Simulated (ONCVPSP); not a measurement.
In (Z = 49): ONCV pseudisation with PBEsol, scalar-relativistic reference atom.

ONCVPSP 4.0.1 was run on this input:

```
# ATOM AND REFERENCE CONFIGURATION
# atsym  z   nc   nv     iexc    psfile
  In 49.00    8    2  -116133      upf
#
#   n    l    f
    1    0    2.00
    2    0    2.00
    2    1    6.00
    3    0    2.00
    3    1    6.00
    3    2   10.00
    4    0    2.00
    4    1    6.00
    4    2   10.00
    5    0    1.00
#
# PSEUDOPOTENTIAL AND OPTIMIZATION
# lmax
    2
#
#   l,   rc,      ep,       ncon, nbas, qcut
    0    1.70    0.00    4    8    4.70
    1    1.40    0.12    4    8    6.90
    2    1.40    0.00    4    8    8.80
#
# LOCAL POTENTIAL
# lloc, lpopt,  rc(5),   dvloc0
    1    5    1.40    0.00
#
# VANDERBILT-KLEINMAN-BYLANDER PROJECTORs
# l, nproj, debl
    0    2    3.50
    1    0    1.00
    2    2    2.60
#
# MODEL CORE CHARGE
# icmod, fcfact, rcfact
    0    0.00    0.00
#
# LOG DERIVATIVE ANALYSIS
# epsh1, epsh2, depsh
   -3.00    5.00    0.02
#
# OUTPUT GRID
# rlmax, drl
    6.00    0.01
#
# TEST CONFIGURATIONS
# ncnf
    4
# nvcnf
#   n    l    f
    3
    4    2   10.00
    5    0    2.00
    5    1    1.00
#
    2
    4    2   10.00
    5    0    2.00
#
    2
    4    2   10.00
    5    0    0.00
#
    3
    4    2    9.00
    5    0    2.00
    5    1    1.00
#
```

Command:

```bash
oncvpsp.x < In.dat > In.out
```

Output (shortened: citation, most of the input echo, consistency checks and plot data are left out):

```
ONCVPSP  (Optimized Norm-Conservinng Vanderbilt PSeudopotential)
scalar-relativistic version 4.0.1

#   n    l    f        energy (Ha)
    1    0    2.00    -1.0200783E+03
    2    0    2.00    -1.5330848E+02
    2    1    6.00    -1.3769465E+02
    3    0    2.00    -2.9620763E+01
    3    1    6.00    -2.4508352E+01
    3    2   10.00    -1.6565380E+01
    4    0    2.00    -5.0567371E+00
    4    1    6.00    -3.5322457E+00
    4    2   10.00    -1.3426254E+00
    5    0    1.00    -8.7037511E-01

Reference configufation results
  iterations    23
  all-electron total energy (Ha)   -5.87805377D+03

Begin loop to  construct optimized pseudo wave functions
and semi-local pseudopoentials for all angular momenta

   Wellstate for l =  0  n =  7
     eigenvalue =   2.6296
     asymptotic potential =   3.1296
     half-point radius =  2.9916

Calculating optimized projector #   1

 for l=   0

    Fraction of norm inside rc  0.197436
    Optimizing pswf for qcut=   4.70 a_B^-1,  ecut=  11.06 Ha

optimize: ERROR ps0norm > uunorm, code will stop
```

The run stopped because the continuity conditions at rc already need more norm inside rc than the all-electron wave has, so norm conservation cannot be met.

The run took about 0.32 s on one core of a shared server CPU.
